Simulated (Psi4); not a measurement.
Intended: Cl3Si, doublet, geometry from GFN2-xTB, B3LYP/STO-3G in Psi4.

The Psi4 input:
```
memory 2 GB

molecule mol {
0 2
Si    0.30534902    0.30108305    0.30322167
Cl   -0.85134863   -0.87589088    1.47732074
Cl    1.47133362   -0.85554212   -0.88186222
CI   -0.87144888    1.48348225   -0.84517049
}

set {
  basis sto-3g
  reference uks
}

energy('b3lyp')
print_variables()
```

The log (banner, timings and long lists left out):

```
Traceback (most recent call last):
  File "psi4", line 375, in <module>
  File "<string>", line 15, in <module>
  File "site-packages/psi4/driver/molutil.py", line 285, in geometry
  File "site-packages/qcelemental/molparse/from_string.py", line 277, in from_string
  File "site-packages/qcelemental/molparse/from_arrays.py", line 97, in from_input_arrays
  File "site-packages/qcelemental/molparse/from_arrays.py", line 356, in from_arrays
  File "site-packages/qcelemental/molparse/from_arrays.py", line 678, in validate_and_fill_nuclei
  File "site-packages/qcelemental/molparse/nucleus.py", line 301, in reconcile_nucleus
  File "site-packages/qcelemental/molparse/nucleus.py", line 167, in offer_element_symbol
  File "site-packages/qcelemental/periodic_table.py", line 185, in to_Z
  File "site-packages/qcelemental/periodic_table.py", line 93, in _resolve_atom_to_key
  File "site-packages/qcelemental/periodic_table.py", line 84, in resolve_eliso

qcelemental.exceptions.NotAnElementError: CI

Printing out the relevant lines from the Psithon --> Python processed input file:
    from psi4.driver.wrapper_database import database, db, DB_RGT, DB_RXN
    from psi4.driver.wrapper_autofrag import auto_fragments
    psi4_io = core.IOManager.shared_object()
    core.set_memory_bytes(2000000000)

--> mol = geometry("""
    0 2
    Si    0.30534902    0.30108305    0.30322167
    Cl   -0.85134863   -0.87589088    1.47732074
    Cl    1.47133362   -0.85554212   -0.88186222
    CI   -0.87144888    1.48348225   -0.84517049

!--------------------------------!
!                                !
!  CI                            !
!                                !
!--------------------------------!
```

Task: Why isn't this the intended calculation, and what should change?

Result: The element symbol of atom 4 was typed as CI. The program stops before any SCF cycle: `qcelemental.exceptions.NotAnElementError: CI`. Mend: type Cl.
```diff
 0 2
-Si    0.30534902    0.30108305    0.30322167
-Cl   -0.85134863   -0.87589088    1.47732074
-Cl    1.47133362   -0.85554212   -0.88186222
-CI   -0.87144888    1.48348225   -0.84517049
+Si    0.305349    0.301083    0.303222
+Cl   -0.851349   -0.875891    1.477321
+Cl    1.471334   -0.855542   -0.881862
+Cl   -0.871449    1.483482   -0.845170
 }
```
The mended run converges to -1651.77748 Eh.
